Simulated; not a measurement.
`FC[S][GaH2]`, relaxed with RKS PBE0-D4/def2-TZVP from a GFN2-xTB geometry. The force threshold is 0.005 eV/Å; the program also tests the step.

Charge 0, multiplicity 1.

Start:

```xyz
8

F     0.937    0.648    0.310
C    -0.206    0.586    1.133
S    -1.440   -0.510    0.364
Ga    0.061   -0.770   -1.315
H    -0.591    1.603    1.221
H     0.115    0.193    2.098
H     0.024    0.181   -2.548
H     1.099   -1.930   -1.262
```

| step | energy (eV) | largest force (eV/Å) | largest move (Å) |
| --- | --- | --- | --- |
| 1 | -67020.0111 | 0.466 | 0.000 |
| 2 | -67020.0348 | 0.424 | 0.070 |
| 3 | -67020.0397 | 0.272 | 0.012 |
| 4 | -67020.0433 | 0.042 | 0.023 |
| 5 | -67020.0439 | 0.024 | 0.013 |
| 6 | -67020.0443 | 0.029 | 0.024 |
| 7 | -67020.0469 | 0.065 | 0.062 |
| 8 | -67020.0483 | 0.060 | 0.019 |
| 9 | -67020.0676 | 0.161 | 0.165 |
| 10 | -67020.0755 | 0.156 | 0.060 |
| 11 | -67020.0778 | 0.655 | 0.192 |
| 12 | -67020.1276 | 0.302 | 0.178 |
| 13 (rejected) | -67020.1079 | 0.644 | 0.194 |
| 14 | -67020.1548 | 0.185 | 0.095 |
| 15 | -67020.1808 | 0.129 | 0.098 |
| 16 | -67020.2180 | 0.251 | 0.147 |
| 17 | -67020.2588 | 0.357 | 0.195 |
| 18 | -67020.2999 | 0.108 | 0.199 |
| 19 (rejected) | -67020.2617 | 0.367 | 0.177 |
| 20 | -67020.3067 | 0.059 | 0.086 |
| 21 | -67020.3086 | 0.035 | 0.083 |
| 22 (rejected) | -67020.3039 | 0.264 | 0.086 |
| 23 | -67020.3095 | 0.025 | 0.042 |
| 24 | -67020.3096 | 0.011 | 0.005 |
| 25 | -67020.3096 | 0.001 | 0.004 |

End:

```xyz
8

F     1.182    1.031    1.293
C    -0.140    0.678    1.162
S    -0.325   -1.060    0.709
Ga    0.091   -0.956   -1.450
H    -0.591    1.329    0.412
H    -0.627    0.816    2.129
H     0.244    0.478   -2.049
H     0.165   -2.316   -2.206
```

Run time 54 s (4 threads of an Arm Neoverse V2 on a shared host); peak host memory 0.46 GiB.
